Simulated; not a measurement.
Results of a calculation; reference values are marked as such.
W3+, configuration [Kr] 4d10 4f14 5s2 5p5 5d3 5f1 (not the ground configuration).

Code: a radial shooting solver on a logarithmic mesh with Libxc functionals. Model: scalar-relativistic Kohn-Sham, PBE, spin-polarised, spherical densities, point nucleus; open shells are filled with parallel spins first (spin-orbit coupling, left out, can overturn this in heavy ions).

Energy parts (eV):
total: -439149.36
kinetic: 483983.84
electron-nucleus: -1083237.50
Hartree: 168854.18
exchange-correlation: -8749.87

Orbitals (lengths in bohr, moments of r in powers of bohr; r(90%) holds 90 % of the orbital's charge):
| orbital | occ. | eigenvalue (eV) | <r^4> | r(90%) |
|---|---|---|---|---|
| 1s up | 1 | -69537.92 | 5.812e-07 | 0.0334 |
| 1s down | 1 | -69537.83 | 5.812e-07 | 0.0334 |
| 2s up | 1 | -12034.18 | 0.00008746 | 0.120 |
| 2s down | 1 | -12033.94 | 0.00008745 | 0.120 |
| 2p up | 3 | -10528.25 | 0.00006873 | 0.113 |
| 2p down | 3 | -10528.02 | 0.00006872 | 0.113 |
| 3s up | 1 | -2801.117 | 0.003216 | 0.295 |
| 3s down | 1 | -2801.005 | 0.003215 | 0.295 |
| 3p up | 3 | -2355.236 | 0.003462 | 0.301 |
| 3p down | 3 | -2355.104 | 0.003461 | 0.301 |
| 3d up | 5 | -1842.805 | 0.002676 | 0.283 |
| 3d down | 5 | -1842.613 | 0.002676 | 0.283 |
| 4s up | 1 | -608.5736 | 0.07551 | 0.645 |
| 4s down | 1 | -608.2884 | 0.07547 | 0.645 |
| 4p up | 3 | -462.3577 | 0.1008 | 0.695 |
| 4p down | 3 | -462.0785 | 0.1006 | 0.694 |
| 4d up | 5 | -277.1286 | 0.1484 | 0.767 |
| 4d down | 5 | -276.7854 | 0.1473 | 0.766 |
| 4f up | 7 | -71.8653 | 0.4835 | 1.00 |
| 4f down | 7 | -71.1643 | 0.4516 | 0.988 |
| 5s up | 1 | -117.6152 | 2.289 | 1.51 |
| 5s down | 1 | -114.8825 | 2.229 | 1.50 |
| 5p up | 3 | -81.0413 | 4.186 | 1.76 |
| 5p down | 2 | -77.7461 | 4.116 | 1.76 |
| 5d up | 3 | -38.6085 | 15.69 | 2.46 |
| 5d down | 0 | -34.9716 | 16.32 | 2.49 |
| 5f up | 1 | -12.5742 | 413.7 | 5.64 |
| 6s up | 0 | -32.8556 | 66.14 | 3.52 |
| 6s down | 0 | -29.9819 | 65.57 | 3.50 |
| 6p up | 0 | -24.3618 | 138.2 | 4.23 |
| 6d up | 0 | -14.7825 | 533.7 | 5.94 |
| 6f up | 0 | -7.2338 | 4871 | 10.3 |

The highest occupied level is 5f up at -12.574 eV. The configuration is held as typed, so some empty levels lie below it. Spin moment in Bohr magnetons: 5. The density falls to 0.001 e/bohr^3 at r = 4.33 bohr.

Timing: the run behind this took 0.47 s (wall time) on one thread (processor not recorded).
